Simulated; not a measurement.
Gas-phase electronic energies from the program, PBE0-D4/def2-TZVP geometries. CBS: MP2 limit from def2 TZ/QZ plus the TZ coupled-cluster correction, frozen cores. Functionals use def2-TZVPP. HSE06 is defined as in plane-wave codes. Elements past krypton have def2 core potentials. For Sn outer-core shells are correlated without core-valence functions, which leaves a few kJ/mol of doubt a bond. Each species was taken in one conformer, which may not be the lowest.

`CC[NH][SnH3]` + `OCF` → `FC[O][SnH3]` + `CCN`  (ligand exchange at the Sn–N bond)

Question: Is it downhill or uphill in electronic energy at CCSD(T)/CBS, and by how much? (Estimate.)

Answer: The calculation gave: Downhill: ΔE = -7.8 kcal/mol.

Question: What do these levels give: LDA (SPW92), BHLYP-D4, CAM-B3LYP-D4, BLYP, r2SCANh, HSE06, CAM-B3LYP, HF/def2-SVP, CCSD/def2-SVP, HF/def2-TZVPP, CCSD/def2-TZVPP, CCSD(T)/def2-TZVPP? (Best estimate.)

Answer: the program gave: LDA (SPW92) -7.2, BHLYP-D4 -8.9, CAM-B3LYP-D4 -9.0, BLYP -9.7, r2SCANh -9.0, HSE06 -8.0, CAM-B3LYP -9.4, HF/def2-SVP -10.4, CCSD/def2-SVP -9.1, HF/def2-TZVPP -9.8, CCSD/def2-TZVPP -7.7, CCSD(T)/def2-TZVPP -7.5 kcal/mol.

Largest T1 diagnostic among the species: 0.013.

In def2-TZVPP, CCSD(T) changes the Hartree–Fock value by +2.3 kcal/mol (the triples alone add +0.2 kcal/mol) and MP2 changes it by +2.9 kcal/mol. At CCSD(T), def2-SVP lies −1.1 kcal/mol from the extrapolated value and def2-TZVPP +0.4 kcal/mol. Leaving LDA and LC-ωPBE aside and taking each functional with its dispersion term where it has one, the values, not all of them listed here, spread over 2.5 kcal/mol, from B97M-V to PBE-QIDH. LDA lies +1.2 kcal/mol from PBE without D4.

Wall times of runs on species here (6 to 13 atoms): PBE0-D4/def2-TZVPP single point (4 runs), 0.9 to 3.5 s each; CAM-B3LYP-D4/def2-TZVPP single point (4 runs), 1.1 to 4.1 s each; B97M-V/def2-TZVPP single point (4 runs), 2.7 to 12 s each; PBE0-D4/def2-TZVP vibrational analysis (4 runs), 24 s to 3.5 min each. They ran on 2 to 4 threads of Arm Neoverse V2 or Intel Xeon Platinum 8488C (where recorded). Some hosts were shared with other jobs. The program was a development build.
